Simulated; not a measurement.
Q: Coulomb parameter of the 5d shell of the osmium ion Os3+ in the model configuration [Xe] 4f14 5d4 6s1, as a second difference U = [E(n + 0.5) + E(n - 0.5) - 2 E(n)] / (0.5)^2 with all orbitals relaxed. "Bare": the charge of the atom changes with n. "Screened": the 6s shell takes up the change at fixed total charge, which measures U(5d,5d) + U(6s,6s) - 2 U(5d,6s). Method: Dirac Kohn-Sham, LDA (Slater exchange, Perdew-Wang correlation), spin-unpolarised, spherical densities, point nucleus; open shells are shared between the two j in proportion to 2j + 1; computed with a radial shooting solver on a logarithmic mesh with Libxc functionals. Estimate both.

A: U(bare) = 12.924 eV, U(screened by 6s) = 1.180 eV.

Run times: 5 timed runs behind this needed 0.19 to 0.2 s of wall time each (median 0.19 s), on one thread (processor not recorded).
